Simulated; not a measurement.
Consider the hydrogenolysis of the Sn–O bond: `C[O][Sn]([OH])([Cl])[Cl]` + H₂ → `[OH][SnH]([Cl])[Cl]` + CH₃OH.

Calculated with an electronic-structure code (gas phase, PBE0-D4/def2-TZVP geometries, no zero-point term in ΔE). CCSD(T)/CBS is the MP2 limit (def2-TZVPP, def2-QZVPP) plus CCSD(T) − MP2 in def2-TZVPP, frozen cores. This one scheme is used for every species. DFT in def2-TZVPP. Elements past krypton have def2 core potentials. For Sn outer-core shells are correlated without core-valence functions, which leaves a few kJ/mol of doubt a bond. One conformer a species, not always the lowest.

Q: Is it downhill or uphill in electronic energy at CCSD(T)/CBS, and by how much? (Best estimate.)

A: Computed: Uphill: ΔE = +0.03 eV.

Q: What do these levels give: PBE-D4, PBE0-D4, ωB97M-V, PBE, r2SCAN, HF/def2-TZVPP, MP2/def2-TZVPP, SCS-MP2/def2-TZVPP, CCSD(T)/def2-TZVPP, HF/def2-QZVPP, SCS-MP2/def2-QZVPP, HF/CBS(def2)? (An estimate is asked.)

A: the program gave: PBE-D4 -0.03, PBE0-D4 -0.11, ωB97M-V -0.07, PBE -0.11, r2SCAN -0.02, HF/def2-TZVPP -0.26, MP2/def2-TZVPP 0.06, SCS-MP2/def2-TZVPP 0.02, CCSD(T)/def2-TZVPP -0.02, HF/def2-QZVPP -0.25, SCS-MP2/def2-QZVPP 0.05, HF/CBS(def2) -0.25 eV.

Largest T1 diagnostic among the species: 0.013.

From PBE to PBE0 (25 % exact exchange), in def2-TZVPP and without D4, ΔE moves by −0.08 eV. In def2-TZVPP, CCSD(T) changes the Hartree–Fock value by +0.25 eV (the triples alone add +0.07 eV) and MP2 changes it by +0.32 eV. The D4 term adds +0.13 eV with B3LYP and +0.07 eV with PBE0; it sums over pairs of atoms, weighted by their polarisabilities, and B3LYP, whose exchange is more repulsive, gets the larger term.

B3LYP here is the variant with VWN-RPA as its local correlation; programs differ in this.

Wall-clock times of runs on species here (2 to 10 atoms): PBE-D4/def2-TZVPP single point (4 runs), 0.1 to 8 s each on 2 threads, plus one NVIDIA H100 GPU for one of the runs; PBE0-D4/def2-TZVP relaxation (4 runs), 0.15 to 54 s each on 2 threads, plus one NVIDIA H100 GPU for one of the runs. The processor was AMD EPYC 7R13 (where recorded). Some hosts and some GPUs were shared with other jobs. The program was a development build.
